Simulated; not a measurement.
Isolated molecules relaxed with PBE0-D4/def2-TZVP; ΔE leaves out vibrations. CBS: MP2 limit from def2 TZ/QZ plus the TZ coupled-cluster correction, frozen cores. This one scheme is used for every species. Functionals use def2-TZVPP. def2 core potentials past Kr. For I, In outer-core shells are correlated without core-valence functions, which leaves a few kJ/mol of doubt a bond.

Reaction (formal exchange of groups at the In–I bond): `C#[C][In]([CH3])[I]` + CH₄ → `C#[C][In]([CH3])[CH3]` + HI

CCSD(T)/CBS gives +184.3 kJ/mol.

Problem. Another level gave +176.8 kJ/mol. Which?
A. PBE-D4/def2-TZVPP
B. BHLYP-D4/def2-TZVPP
C. r2SCANh-D4/def2-TZVPP
D. B97M-V/def2-TZVPP

Solution. A. PBE-D4 176.8, r2SCANh-D4 186.6, BHLYP-D4 193.7, B97M-V 182.3 kJ/mol.

Problem. What do rigid-rotor, harmonic-oscillator terms from PBE0-D4/def2-TZVP frequencies (298.15 K, 1 bar) make of the CCSD(T)/CBS value? (Estimate.)

Solution. The program gave: ΔZPE = -13.2 kJ/mol, ΔH = +171.7 kJ/mol, ΔS = 16 J/(mol·K), ΔG = +166.9 kJ/mol. Modes under 50 cm⁻¹ make the entropy rough.

Largest T1 diagnostic among the species: 0.013.

From r2SCAN to r2SCAN0 (25 % exact exchange), in def2-TZVPP and without D4, ΔE moves by +3.5 kJ/mol. In def2-TZVPP, CCSD(T) changes the Hartree–Fock value by −28.8 kJ/mol (the triples alone add −1.4 kJ/mol) and MP2 changes it by −20.2 kJ/mol. At CCSD(T), def2-SVP lies +3.4 kJ/mol from the extrapolated value and def2-TZVPP −10.5 kJ/mol.

CCSD(T)/CBS has its own doubt, a few kJ/mol and more with outer-core shells, so smaller differences from it don't rank the levels.

Wall times of runs on species here (2 to 12 atoms): PBE-D4/def2-TZVPP single point (4 runs), 0.3 to 3 s each; r2SCANh-D4/def2-TZVPP single point (4 runs), 0.65 to 6.5 s each; CCSD(T)/def2-SVP single point (4 runs), 0.2 to 14 s each; CCSD(T)/def2-TZVPP single point (4 runs), 0.55 s to 6.4 min each. They ran on 2 to 4 threads of Arm Neoverse V2 (where recorded). Some hosts were shared, so the times are rough. The program was a development build.
